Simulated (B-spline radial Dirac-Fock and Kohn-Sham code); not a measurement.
## Magnetic form factor of the 6d shell of Fm³⁺

System: the Fm³⁺ ion, [Rn] 5f9 6d2 (not the ground configuration).

Method: Dirac-Fock densities. Computed with a radial finite-basis atomic code. ⟨j_K⟩ is the integral of the 6d radial density with the spherical Bessel function j_K(4πsr), s = sin θ/λ.

```tsv
s (Å⁻¹)	⟨j0⟩	⟨j2⟩	⟨j4⟩
0	1.0000	0.0000	0.0000
0.05	0.9060	0.0368	0.0005
0.1	0.6707	0.1215	0.0072
0.15	0.3963	0.2003	0.0275
0.2	0.1712	0.2347	0.0596
0.25	0.0312	0.2200	0.0927
0.3	-0.0319	0.1740	0.1156
0.35	-0.0447	0.1187	0.1233
0.4	-0.0326	0.0691	0.1169
0.45	-0.0131	0.0321	0.1011
0.5	0.0045	0.0084	0.0808
0.6	0.0229	-0.0087	0.0413
0.7	0.0225	-0.0047	0.0143
0.8	0.0141	0.0039	0.0010
0.9	0.0054	0.0100	-0.0026
1	-0.0003	0.0122	-0.0012
1.1	-0.0028	0.0112	0.0019
1.2	-0.0027	0.0086	0.0048
1.4	0.0004	0.0028	0.0074
1.6	0.0033	-0.0004	0.0062
```

Radial moments of the shell: ⟨r²⟩ = 5.338, ⟨r⁴⟩ = 44.53, ⟨r⁶⟩ = 546.4 in powers of bohr.
